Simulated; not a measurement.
input.yaml

```yaml
crystal:
  periodic: [false, false, false]
  atoms:
    - { symbol: F, position_ang: [-2.17022, 0.98997, 0.13169] }
    - { symbol: Zn, position_ang: [-0.46317, 0.86232, 0.0682] }
    - { symbol: Se, position_ang: [0.62506, -1.12101, -0.0819] }
    - { symbol: H, position_ang: [-0.44583, -2.08004, -0.0889] }
basis:
  gaussian: { orbitals: def2-SVP }
hamiltonian:
  xc: pbe0
relax:
  f_tol: 0.015
  max_steps: 40
```

Launched with:

```bash
$ dft run input.yaml --threads 1 --pin off --max-ram 2048MiB --backend cpu --events-out ev --progress --plain --runs-dir out
```

Hardware: 1 thread of Arm Neoverse V1, on a shared host.

Problem. Roughly how long does this run take, and how much memory?

Solution. 36 s, with a peak of 0.27 GiB, for 8 ionic steps.
